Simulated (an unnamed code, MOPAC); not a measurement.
One group Y is varied and pulled off as a radical: drum (HSn)5(YSn)O6(HCO2)6. All species are isolated molecules in the gas phase. Each species was relaxed from one start; no search for lower structures was made at this level. In the def2 sets, heavy atoms carry core potentials. Strings in code marks are SMILES.

Quantity: electronic energy of isomers of C10H20O18Sn6 relative to drum (HSn)5(tert-butylSn)O6(HCO2)6, in kJ/mol. Semi-empirical values (MOPAC) are differences of heats of formation.

Level 1: PBE0-D3(BJ)/def2-SVP // PBE-D3(BJ)/def2-SVP (unnamed code)
Level 2: PM3 // PBE-D3(BJ)/def2-SVP (MOPAC)
Level 3: PM6 // PBE-D3(BJ)/def2-SVP (MOPAC)
Level 4: PM7 // PBE-D3(BJ)/def2-SVP (MOPAC)

| species | level 1 | level 2 | level 3 | level 4 |
|---|---|---|---|---|
| drum (HSn)5(n-butylSn)O6(HCO2)6 | 5.65 | -26.46 | 15.60 | -28.51 |
